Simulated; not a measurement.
Consider the ligand exchange at the Si–C bond: `N#C[SiH2]Cl` + `CCN` → `CCN[SiH2]Cl` + `C#N`.

Gas-phase electronic energies from the program, PBE0-D4/def2-TZVP geometries. CCSD(T)/CBS is the MP2 limit (def2-TZVPP, def2-QZVPP) plus CCSD(T) − MP2 in def2-TZVPP, frozen cores. This one scheme is used for every species. DFT in def2-TZVPP. One conformer a species, not always the lowest.

Question: Is it downhill or uphill in electronic energy at CCSD(T)/CBS, and by how much? (Best estimate.)

Answer: the program gave: Downhill: ΔE = -37.6 kJ/mol.

Question: What do these levels give: BHLYP-D4, CAM-B3LYP-D4, r2SCAN, PBE0, CCSD/def2-TZVPP, SCS-MP2/def2-QZVPP? (An estimate is asked.)

Answer: The calculation gave: BHLYP-D4 -40.1, CAM-B3LYP-D4 -40.0, r2SCAN -33.1, PBE0 -30.1, CCSD/def2-TZVPP -35.6, SCS-MP2/def2-QZVPP -36.0 kJ/mol.

Largest T1 diagnostic among the species: 0.014.

The D4 term adds −8.4 kJ/mol with B3LYP and −5.0 kJ/mol with PBE0; it sums over pairs of atoms, weighted by their polarisabilities, and B3LYP, whose exchange is more repulsive, gets the larger term. In def2-TZVPP, CCSD(T) changes the Hartree–Fock value by −3.4 kJ/mol (the triples alone add −0.1 kJ/mol) and MP2 changes it by −4.9 kJ/mol.

B3LYP here is the variant with VWN-RPA as its local correlation; programs differ in this.

Wall-clock times of runs on species here (3 to 13 atoms): BHLYP-D4/def2-TZVPP single point (4 runs), 0.35 to 3.4 s each; PBE0-D4/def2-TZVP vibrational analysis (4 runs), 3.6 s to 3 min each. They ran on 2 to 4 threads of Intel Xeon at 2.8 GHz (where recorded). Some hosts were shared, so the times are rough. The program was a development build.
